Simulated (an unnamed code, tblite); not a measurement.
Forces on FeC₄⁺ at its PBE-D4/def2-SVP geometry. Charge 1, multiplicity 2.

The xTB rows come from tblite. At PBE-D4/def2-TZVP the charge 1 doublet is spin-contaminated (final ⟨S²⟩ up to 2.55, 0.75 for a pure state). No other spin state of charge 1 was run. The geometry of the doublet was relaxed on an unsound state (⟨S²⟩ 2.60, where a pure state has 0.75). Another isomer (doublet) lies 5.14 eV lower at PBE0-D4/def2-TZVP; other spin states weren't run for this one.

GFN1-xTB (tblite), largest force 7.30 eV/Å:

```xyz
5
positions Å, forces eV/Å
Fe    0.167   -0.648    0.935    1.077   -0.776    0.809
C    -2.476    0.534    0.058    4.485   -1.729    1.065
C     1.252   -0.073   -0.332    5.351    0.804   -3.133
C    -1.274    0.061    0.359   -6.751    2.428   -1.334
C     2.331    0.126   -1.021   -4.162   -0.727    2.593
```

GFN2-xTB (tblite), largest force 9.12 eV/Å:

```
Fe 1.095 -1.260 1.546
C 5.975 -2.324 1.450
C 6.846 1.348 -4.499
C -8.280 3.239 -2.037
C -5.636 -1.003 3.540
```

PBE-D4/def2-TZVP (unnamed code), largest force 0.40 eV/Å:

```
Fe 0.036 -0.008 0.000
C 0.338 -0.150 0.110
C 0.107 0.088 -0.174
C -0.355 0.147 -0.100
C -0.125 -0.078 0.164
```

Wall times with 5 atoms in the input: PBE-D4/def2-TZVP single point in the unnamed code, 6.5 s on 4 threads, on Intel Xeon at 2.5 GHz. Time covers all that its run computed. The hosts were shared, and the unnamed code was a development build.
